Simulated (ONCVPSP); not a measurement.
PBE ONCV dataset for cobalt, scalar-relativistic all-electron reference.

cobalt, optimised norm-conserving Vanderbilt (ONCV), made with ONCVPSP 4.0.1 (PBE, scalar-relativistic). Core [Ar], reference 3d7 4s1 (charge +1). Waves: 4s: rc 1.60 bohr, ncon 4, nbas 8, qcut 4.3 1/bohr, 2 projectors, debl 0.8 Ha; p scattering state at 0.37 Ha: rc 1.75 bohr, ncon 5, nbas 8, qcut 5.6 1/bohr, 2 projectors, debl 3 Ha; 3d: rc 1.50 bohr, ncon 3, nbas 7, qcut 9 1/bohr, 2 projectors, debl 1 Ha; f scattering state at 0.06 Ha: rc 1.75 bohr, ncon 5, nbas 9, qcut 6.4 1/bohr, 2 projectors, debl 0.3 Ha. Local part: polynomial inside 1.20 bohr (lpopt 2, dvloc0 1 Ha). Core correction: Teter function, fcfact 5.25, rcfact 1.05.

Is a potential produced?

No. ONCVPSP 4.0.1 stopped with "optimize: ERROR ps0norm > uunorm, code will stop": the continuity conditions at rc already need more norm inside rc than the all-electron wave has, so norm conservation cannot be met. It happened in the s channel.

Timing: the ONCVPSP run behind this lasted 0.33 s of wall time on one thread (processor not recorded).
